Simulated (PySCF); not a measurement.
Someone meant to run BLYP/STO-3G (PySCF) on trigermane (H8Ge3), singlet, geometry from GFN2-xTB.

PySCF was given this input:
```python
from pyscf import gto, scf, dft

mol = gto.Mole()
mol.atom = '''
Ge    1.90001561    0.78760798    0.01267175
Ge    0.15905914   -0.82974910   -0.11782222
Gex   -2.05434673    0.01685078    0.10147719
H     3.27897541    0.21486417   -0.12015679
H     1.80378477    1.84519785   -1.04687745
H     1.90523439    1.54160056    1.30964904
H     0.39427060   -1.90879813    0.91539890
H     0.28126416   -1.60150252   -1.41267263
H    -2.46127627    0.90549142   -1.03640104
H    -2.24165164    0.85542957    1.33132862
H    -3.11189834   -1.04299234    0.17727632
'''
mol.basis = 'sto-3g'
mol.verbose = 4
mol.build()

mf = dft.RKS(mol)
mf.xc = 'blyp'
mf.kernel()
```

What the program printed (banner, timings and long lists left out):

```
Traceback (most recent call last):
  File "input.py", line 19, in <module>
  File "site-packages/pyscf/gto/mole.py", line 2558, in build
  File "site-packages/pyscf/gto/mole.py", line 394, in format_atom
  File "site-packages/pyscf/gto/mole.py", line 394, in <listcomp>
  File "site-packages/pyscf/gto/mole.py", line 373, in str2atm
  File "site-packages/pyscf/data/elements.py", line 1218, in _atom_symbol
RuntimeError: Unsupported atom symbol GEX
```

**Question.** What went wrong, and how is it mended?

**Answer.** The element symbol of atom 3 was typed as Gex. The program stops before any SCF cycle: `RuntimeError: Unsupported atom symbol GEX`. Mend: type Ge.
```diff
-Gex   -2.05434673    0.01685078    0.10147719
+    Ge   -2.05434673    0.01685078    0.10147719
```
The mended run converges to -6163.73479 Eh.
